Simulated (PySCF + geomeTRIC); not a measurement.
Calculation: CAM-B3LYP-D3(BJ)/def2-TZVP in PySCF + geomeTRIC. fastk is a local helper that only speeds up exchange builds. No frequencies were computed at this level.

```python
import json, numpy as np
from pyscf import gto, dft
from fastk import lowrank_exchange
atoms = """
O     -1.604733     0.118484     0.484179
C     -0.705141    -0.433273    -0.393111
S      0.567785     0.770472    -0.997144
S      1.673528     1.026546     0.700422
H     -1.148639     0.427542     1.279406
H     -1.246906    -0.732564    -1.289938
H     -0.158091    -1.286181     0.025753
H      2.622196     0.108970     0.468707
"""
def scf(charge, spin, dm0=None):
    mol = gto.M(atom=atoms, basis='def2-tzvp', ecp={}, charge=charge, spin=spin, verbose=3, max_memory=5040)
    mf = dft.KS(mol, xc='cam-b3lyp').density_fit(auxbasis="def2-universal-jkfit")
    mf.disp = 'd3bj'
    mf.grids.level = 3
    mf.conv_tol = 1e-8
    mf.max_cycle = 60
    mf.kernel(dm0)
    if not mf.converged:
        mf = mf.newton().run(mf.mo_coeff, mf.mo_occ).undo_soscf()
    return mf
mf = scf(0, 0)
from pyscf.geomopt.geometric_solver import kernel as optimize
path = []
done, mol = optimize(mf, maxsteps=80, assert_convergence=False, callback=lambda env: path.append((env["energy"], bool(env["g_scanner"].converged))))
res = dict(converged=bool(done and path[-1][1]), energy=path[-1][0], path=[e for e, c in path], xyz=mol.atom_coords(unit="Angstrom").tolist(), nao=mol.nao)
json.dump(res, open("result.json", "w"))
```

Output:

```
converged SCF energy = -912.165820763426
Geometry optimization cycle 1
converged SCF energy = -912.165820763392
cycle 1: E = -912.165820763  dE = -912.166  norm(grad) = 0.0236736
Geometry optimization cycle 2
converged SCF energy = -912.16665145658
cycle 2: E = -912.166651457  dE = -0.000830693  norm(grad) = 0.00968611
Geometry optimization cycle 3
converged SCF energy = -912.166835275057
cycle 3: E = -912.166835275  dE = -0.000183818  norm(grad) = 0.00217821
Geometry optimization cycle 4
converged SCF energy = -912.166878137384
cycle 4: E = -912.166878137  dE = -4.28623e-05  norm(grad) = 0.00158475
Geometry optimization cycle 5
converged SCF energy = -912.166888108311
cycle 5: E = -912.166888108  dE = -9.97093e-06  norm(grad) = 0.00137171
Geometry optimization cycle 6
converged SCF energy = -912.166895399099
cycle 6: E = -912.166895399  dE = -7.29079e-06  norm(grad) = 0.000586659
Geometry optimization cycle 7
converged SCF energy = -912.166896937904
cycle 7: E = -912.166896938  dE = -1.53881e-06  norm(grad) = 0.000232834
Geometry optimization cycle 8
converged SCF energy = -912.1668974049
cycle 8: E = -912.166897405  dE = -4.66996e-07  norm(grad) = 0.000233961
Geometry optimization cycle 9
converged SCF energy = -912.166897524748
cycle 9: E = -912.166897525  dE = -1.19848e-07  norm(grad) = 0.00020129
Geometry optimization cycle 10
converged SCF energy = -912.166897481289
cycle 10: E = -912.166897481  dE = 4.34587e-08  norm(grad) = 0.000108735
<class 'geometric.internal.Distance'> : 7
<class 'geometric.internal.Angle'> : 9
<class 'geometric.internal.Dihedral'> : 7
<class 'geometric.internal.TranslationX'> : 1
<class 'geometric.internal.TranslationY'> : 1
<class 'geometric.internal.TranslationZ'> : 1
<class 'geometric.internal.RotationA'> : 1
<class 'geometric.internal.RotationB'> : 1
<class 'geometric.internal.RotationC'> : 1
Step    0 : Gradient = 8.370e-03/1.639e-02 (rms/max) Energy = -912.1658207634
Step    1 : Displace = 6.510e-02/1.355e-01 (rms/max) Trust = 1.000e-01 (=) Grad = 3.425e-03/7.587e-03 (rms/max) E (change) = -912.1666514566 (-8.307e-04) Quality = 1.181
Step    2 : Displace = 2.797e-02/4.047e-02 (rms/max) Trust = 1.414e-01 (+) Grad = 7.701e-04/1.595e-03 (rms/max) E (change) = -912.1668352751 (-1.838e-04) Quality = 1.300
Step    3 : Displace = 1.955e-02/2.623e-02 (rms/max) Trust = 2.000e-01 (+) Grad = 5.603e-04/1.159e-03 (rms/max) E (change) = -912.1668781374 (-4.286e-05) Quality = 1.223
Step    4 : Displace = 9.168e-03/1.243e-02 (rms/max) Trust = 2.828e-01 (+) Grad = 4.850e-04/1.072e-03 (rms/max) E (change) = -912.1668881083 (-9.971e-06) Quality = 1.567
Step    5 : Displace = 1.147e-02/1.662e-02 (rms/max) Trust = 3.000e-01 (+) Grad = 2.074e-04/4.405e-04 (rms/max) E (change) = -912.1668953991 (-7.291e-06) Quality = 1.320
Step    6 : Displace = 3.655e-03/5.703e-03 (rms/max) Trust = 3.000e-01 (=) Grad = 8.232e-05/1.393e-04 (rms/max) E (change) = -912.1668969379 (-1.539e-06) Quality = 1.369
Step    7 : Displace = 1.716e-03/2.824e-03 (rms/max) Trust = 3.000e-01 (=) Grad = 8.272e-05/1.751e-04 (rms/max) E (change) = -912.1668974049 (-4.670e-07) Quality = 1.070
Step    8 : Displace = 1.017e-03/1.967e-03 (rms/max) Trust = 3.000e-01 (=) Grad = 7.117e-05/1.623e-04 (rms/max) E (change) = -912.1668975247 (-1.198e-07) Quality = 0.536
Step    9 : Displace = 6.860e-04/1.444e-03 (rms/max) Trust = 3.000e-01 (=) Grad = 3.844e-05/8.857e-05 (rms/max) E (change) = -912.1668974813 (+4.346e-08) Quality = -0.295
Converged! =D
```

Cost: around 4 core-minutes (rough).
